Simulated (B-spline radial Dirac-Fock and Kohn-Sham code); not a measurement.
X-ray scattering factor of Ra⁵³⁺

System: radium as Ra⁵³⁺, 1s2 2s2 2p6 3s2 3p6 3d10 4s2 4p5.

The computed values come from a radial B-spline solver: relativistic Hartree-Fock (Dirac-Fock) wave functions, averaged over the configuration. f₀ is the Fourier transform of the spherical electron density, S the Waller-Hartree incoherent function, and s = sin θ/λ.

```
s (Å⁻¹)      f₀       S
      0  35.000   0.000
   0.05  34.976   0.024
   0.06  34.966   0.035
   0.07  34.953   0.047
   0.09  34.923   0.078
   0.11  34.885   0.116
   0.13  34.839   0.162
   0.16  34.756   0.245
   0.19  34.658   0.343
   0.23  34.500   0.499
   0.28  34.264   0.732
   0.34  33.925   1.061
   0.42  33.384   1.575
   0.51  32.666   2.241
   0.62  31.654   3.146
   0.75  30.307   4.298
   0.91  28.501   5.763
   1.11  26.153   7.569
   1.35  23.402   9.612
   1.64  20.406  11.844
      2  17.327  14.238
   2.43  14.450  16.606
   2.96  11.673  19.030
```

f₀ starts at the number of electrons, 35, and has fallen to half at s ≈ 1.98 Å⁻¹. The sum of ⟨r²⟩ over the electrons is 1.299 bohr².
